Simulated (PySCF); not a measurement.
Intended: boroxine (H₃B₃O₃), singlet, at a GFN2-xTB geometry, CCSD/STO-3G in PySCF.

PySCF was given this input:
```python
from pyscf import gto, scf, cc

mol = gto.Mole()
mol.atom = '''
B 
O  1 1.360152
B  2 1.360152 1 120.129439
O  3 1.360152 2 119.870561 1 0.000000
B  4 1.360152 3 120.129439 2 0.000000
O  1 1.360152 2 119.870561 3 -0.000000
H  1 1.169881 2 120.064719 3 180.000000
H  3 1.169881 4 120.064720 5 -180.000000
H  5 1.169881 4 120.064720 3 -180.000000
'''
mol.basis = 'sto-3g'
mol.verbose = 4
mol.build()

mf = scf.RHF(mol)
mf.max_cycle = 2
mf.kernel()

mycc = cc.CCSD(mf)
mycc.kernel()
print('E(CCSD) = %.10f' % mycc.e_tot)
mf.analyze()
```

The log (banner, timings and long lists left out):

```
 ** Mulliken pop  **
pop of  0 B 1s            1.99965
pop of  0 B 2s            0.90149
pop of  0 B 2px           0.72366
pop of  0 B 2py           0.43755
pop of  0 B 2pz           0.81224
pop of  1 O 1s            1.99986
pop of  1 O 2s            1.55328
pop of  1 O 2px           1.36932
pop of  1 O 2py           1.56245
pop of  1 O 2pz           1.58186
pop of  2 B 1s            1.99965
pop of  2 B 2s            0.90149
pop of  2 B 2px           0.85688
pop of  2 B 2py           0.43755
pop of  2 B 2pz           0.67902
pop of  3 O 1s            1.99986
pop of  3 O 2s            1.55328
pop of  3 O 2px           1.37015
pop of  3 O 2py           1.56245
pop of  3 O 2pz           1.58103
pop of  4 B 1s            1.99965
pop of  4 B 2s            0.90149
pop of  4 B 2px           0.72331
pop of  4 B 2py           0.43755
pop of  4 B 2pz           0.81258
pop of  5 O 1s            1.99986
pop of  5 O 2s            1.55328
pop of  5 O 2px           1.68731
pop of  5 O 2py           1.56245
pop of  5 O 2pz           1.26388
pop of  6 H 1s            1.05864
pop of  7 H 1s            1.05864
pop of  8 H 1s            1.05864
 ** Mulliken atomic charges  **
charge of    0B =      0.12542
charge of    1O =     -0.06677
charge of    2B =      0.12542
charge of    3O =     -0.06677
charge of    4B =      0.12542
charge of    5O =     -0.06677
charge of    6H =     -0.05864
charge of    7H =     -0.05864
charge of    8H =     -0.05864
Dipole moment(X, Y, Z, Debye):  0.00000, -0.00000,  0.00000
```

### Question
What went wrong, and how is it mended?

### Answer
The correlated step ran on an unconverged SCF. The run doesn't converge: `SCF not converged.`. Mend: converge the SCF first.
```diff
 mf = scf.RHF(mol)
-mf.max_cycle = 2
 mf.kernel()
```
The mended run converges to -297.04371 Eh.
